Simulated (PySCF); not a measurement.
Record of a relaxation.

Species: B(NHMe2)H3, C2H10BN.
Bonds: B1–N2, N2–C3, N2–C4. Hydrogens: H12, H13, H14 on B1; H5 on N2; H6, H7, H8 on C3; H9, H10, H11 on C4.

Computed by this run: PBE0-D3(BJ)/def2-SVP geometry optimisation, gas phase (PySCF); density fitting, grid level 1; the optimiser is geomeTRIC in internal coordinates, started from a GFN2-xTB structure with every atom displaced at random (about 0.03 Å). The frame can shift and turn from step to step; on so coarse a grid that alone can change the energy by a few meV, and forces under 0.02 eV/Å are noise.

Step 0: E = -4393.9560 eV, largest atomic force 7.692 eV/Å
```
atom  x, y, z in Å  |  force x, y, z in eV/Å
B1      0.222    0.229   -1.474   -3.005   2.839  -0.111
N2      0.148    0.297    0.152    2.880  -0.029  -1.762
C3      0.880   -0.803    0.678    4.053   0.928   1.519
C4     -1.086    0.336    0.692   -7.189  -0.326   2.716
H5      0.619    1.165    0.361    0.497   0.391   0.127
H6      1.940   -0.745    0.300   -0.855  -0.119   0.025
H7      0.513   -1.737    0.385   -1.110  -1.633  -0.608
H8      1.021   -0.749    1.782   -0.549  -0.082  -0.257
H9     -1.187    0.402    1.854    0.785  -0.144  -1.625
H10    -1.735    1.173    0.327    0.752  -0.293  -0.067
H11    -1.726   -0.588    0.419    1.163   1.068   0.223
H12     1.326    0.338   -1.793    1.615  -0.097  -0.389
H13    -0.511    1.323   -1.838    1.168  -1.357   0.484
H14    -0.442   -0.686   -1.800   -0.205  -1.147  -0.276
```

Step 1: E = -4394.8185 eV, largest atomic force 1.548 eV/Å
```
atom  x, y, z in Å  |  force x, y, z in eV/Å
B1      0.175    0.267   -1.480   -0.881   0.768   0.055
N2      0.151    0.297    0.161    1.052   0.013  -0.667
C3      0.959   -0.804    0.690    0.284  -0.123   0.395
C4     -1.175    0.344    0.704   -1.390  -0.007   0.680
H5      0.636    1.171    0.374   -0.101  -0.012   0.072
H6      1.984   -0.760    0.294   -0.188   0.118  -0.182
H7      0.514   -1.754    0.371   -0.052  -0.016   0.030
H8      1.036   -0.765    1.791   -0.208  -0.044  -0.020
H9     -1.193    0.402    1.806    0.221   0.011  -0.003
H10    -1.753    1.195    0.317    0.316   0.054  -0.148
H11    -1.753   -0.550    0.426    0.255  -0.102  -0.154
H12     1.341    0.361   -1.800    0.204  -0.197  -0.088
H13    -0.481    1.275   -1.806    0.261  -0.173   0.068
H14    -0.458   -0.723   -1.807    0.228  -0.291  -0.039
```

Step 2: E = -4394.8902 eV, largest atomic force 0.487 eV/Å
```
atom  x, y, z in Å  |  force x, y, z in eV/Å
B1      0.149    0.289   -1.483   -0.076  -0.115   0.205
N2      0.157    0.301    0.159    0.404  -0.018  -0.272
C3      0.957   -0.803    0.701   -0.124  -0.016   0.006
C4     -1.186    0.338    0.716   -0.254   0.082   0.086
H5      0.632    1.177    0.384   -0.046  -0.021   0.065
H6      1.966   -0.741    0.282    0.081  -0.037  -0.035
H7      0.500   -1.751    0.376    0.060   0.074   0.032
H8      1.000   -0.768    1.801   -0.018  -0.005  -0.011
H9     -1.169    0.390    1.814    0.011   0.010   0.079
H10    -1.716    1.204    0.306   -0.045   0.026  -0.007
H11    -1.719   -0.568    0.405   -0.034  -0.068  -0.043
H12     1.329    0.353   -1.809   -0.013  -0.102  -0.044
H13    -0.481    1.275   -1.811   -0.094   0.240  -0.040
H14    -0.440   -0.741   -1.798    0.149  -0.050  -0.020
```

Step 3: E = -4394.8992 eV, largest atomic force 0.174 eV/Å
```
atom  x, y, z in Å  |  force x, y, z in eV/Å
B1      0.145    0.292   -1.481   -0.062   0.022   0.081
N2      0.161    0.303    0.156    0.119   0.016  -0.125
C3      0.959   -0.802    0.701   -0.100   0.013  -0.031
C4     -1.191    0.340    0.716   -0.012  -0.015   0.017
H5      0.631    1.179    0.391   -0.018   0.000   0.040
H6      1.972   -0.746    0.284    0.012  -0.012   0.013
H7      0.503   -1.748    0.376    0.028   0.021   0.005
H8      0.992   -0.767    1.801    0.026  -0.001   0.006
H9     -1.168    0.389    1.817   -0.016   0.000  -0.007
H10    -1.720    1.208    0.306   -0.019  -0.007   0.008
H11    -1.718   -0.570    0.397   -0.021   0.015   0.010
H12     1.325    0.340   -1.815   -0.030  -0.027  -0.025
H13    -0.489    1.291   -1.812    0.041  -0.035   0.024
H14    -0.421   -0.752   -1.794    0.052   0.007  -0.016
```

Step 4: E = -4394.9005 eV, largest atomic force 0.038 eV/Å
```
atom  x, y, z in Å  |  force x, y, z in eV/Å
B1      0.145    0.292   -1.478   -0.003  -0.006   0.037
N2      0.163    0.305    0.155    0.000  -0.005  -0.035
C3      0.958   -0.800    0.701   -0.025   0.007  -0.008
C4     -1.193    0.340    0.715    0.027  -0.009  -0.009
H5      0.630    1.180    0.396   -0.007   0.002   0.017
H6      1.972   -0.746    0.287    0.000   0.001   0.011
H7      0.505   -1.746    0.374   -0.002  -0.002  -0.004
H8      0.990   -0.767    1.801    0.014   0.004   0.004
H9     -1.171    0.387    1.815   -0.003  -0.001  -0.007
H10    -1.723    1.209    0.307   -0.001  -0.002   0.002
H11    -1.722   -0.568    0.394    0.000   0.008   0.004
H12     1.322    0.335   -1.820   -0.007  -0.001  -0.003
H13    -0.486    1.290   -1.808    0.001   0.000  -0.007
H14    -0.411   -0.756   -1.795    0.005   0.004  -0.002
```

Step 5: E = -4394.9006 eV, largest atomic force under 0.02 eV/Å
```
atom  x, y, z in Å  |  force x, y, z in eV/Å
B1      0.146    0.292   -1.477    0.002   0.002   0.011
N2      0.163    0.305    0.154   -0.010   0.001  -0.009
C3      0.957   -0.800    0.701    0.000  -0.004   0.001
C4     -1.193    0.339    0.713    0.011   0.001  -0.006
H5      0.628    1.181    0.398   -0.002   0.001   0.007
H6      1.972   -0.745    0.290    0.001   0.001   0.002
H7      0.505   -1.745    0.374   -0.003  -0.001   0.000
H8      0.989   -0.766    1.802    0.001   0.004  -0.001
H9     -1.173    0.386    1.813    0.000  -0.001   0.002
H10    -1.723    1.208    0.306    0.000   0.000  -0.001
H11    -1.722   -0.568    0.392    0.000  -0.003  -0.002
H12     1.323    0.335   -1.820    0.002   0.003   0.000
H13    -0.485    1.289   -1.809    0.001  -0.003  -0.002
H14    -0.408   -0.756   -1.794   -0.003  -0.001   0.000
```

Question: Summarise the path.

Answer: The energy falls by 0.9446 eV from step 0 to step 5; nine tenths of that is first reached at step 1. It falls at every step. The largest force goes from 7.692 to under 0.02 eV/Å. Among the bonds B1–H13 changes most, from 1.367 to 1.226 Å; the atoms move by 0.058 Å rms after alignment.

The cost below is that of the whole optimisation. Hardware: an AMD EPYC with one thread, shared host with 64 logical CPUs at a one-minute load of 33. Cost: 52 s of wall time, 0.42 GiB resident at most.
